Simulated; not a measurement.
Effect of the nuclear size on the hassium ion Hs6+, [Rn] 5f14 6d2. Calculated with a radial shooting solver on a logarithmic mesh with Libxc functionals: Dirac Kohn-Sham, exchange-only LDA, spin-unpolarised, spherical densities, finite nucleus; open shells are shared between the two j in proportion to 2j + 1; Fermi nuclear charge, rms radius 5.97 fm. The rms radius is varied about that value; shifts are against it.

rms radius (fm)  total energy shift (eV)  density at nucleus (e/bohr^3)  1s1/2 shift (meV)  2s1/2 shift (meV)  6s1/2 shift (meV)  6p1/2 shift (meV)  6d5/2 shift (meV)  7s1/2 (empty) shift (meV)  7p1/2 (empty) shift (meV)
4.8389                              -626                       2.92e+07            -227000             -46200               -213              -25.5               4.38                      -47.8                      -6.31
5.5788                              -218                      2.591e+07             -79100             -16000              -73.9              -8.91               1.53                      -16.6                      -2.20
5.9666                                 0                      2.448e+07              0.000              0.000              0.000              0.000              0.000                      0.000                      0.000
6.3246                               203                      2.331e+07              73800              15000               68.8               8.34              -1.42                       15.5                       2.06
6.9034                               535                      2.165e+07             195000              39400                181               22.0              -3.76                       40.8                       5.44

Slopes of the eigenvalues against <r^2> in GHz/fm^2, as finite differences over the two radii next to the reference (eigenvalue slopes, not the field-shift constants of lines): 1s1/2 4170000, 2s1/2 844000, 6s1/2 3890, 6p1/2 470, 6d5/2 -80.4, 7s1/2 (empty) 874, 7p1/2 (empty) 116.

Run times: 5 timed runs behind this took 0.23 s of wall time each, on one thread (processor not recorded).
